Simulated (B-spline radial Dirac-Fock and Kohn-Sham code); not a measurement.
Calculated with a radial finite-basis atomic code, using ΔSCF Dirac-Fock with Breit, self-energy and vacuum polarisation, finite nucleus, configuration average. Free atoms and ions in their tabulated ground configurations, energies from the vacuum level.

Question: Order these levels by binding energy, lowest first.
A. Re²⁺ 5d
B. Ho⁺ 6s
C. Tl²⁺ 6s
D. Gd⁺ 4f
E. P⁺ 3p
F. Bh⁺ 7s

Answer: B (10.89 eV), F (16.69 eV), E (18.46 eV), D (19.70 eV), A (25.59 eV), C (28.11 eV).
